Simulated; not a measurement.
Results of a calculation; reference values are marked as such.
Be+, 3 electrons, occupied as [He] 2s1.

Code: a radial shooting solver on a logarithmic mesh with Libxc functionals. Model: Dirac Kohn-Sham, PBE, spin-unpolarised, spherical densities, point nucleus.

Energy parts (eV):
total: -388.630
kinetic: 387.288
electron-nucleus: -866.158
Hartree: 158.158
exchange-correlation: -67.919

Orbitals (lengths in bohr, moments of r in powers of bohr):
1s1/2: occ. 2; eigenvalue (eV) -117.7875; <r> 0.4198
2s1/2: occ. 1; eigenvalue (eV) -13.7004; <r> 2.289
2p1/2: occ. 0; eigenvalue (eV) -9.7771; <r> 2.394
2p3/2: occ. 0; eigenvalue (eV) -9.7756; <r> 2.394

The highest occupied level is 2s1/2 at -13.700 eV. The density falls to 0.001 e/bohr^3 at r = 3.46 bohr.

Run on one thread of a shared host, so times are rough (Arm Neoverse N1): 0.06 s of CPU time, 0.06 s wall, 13 iterations on 2476 mesh points.
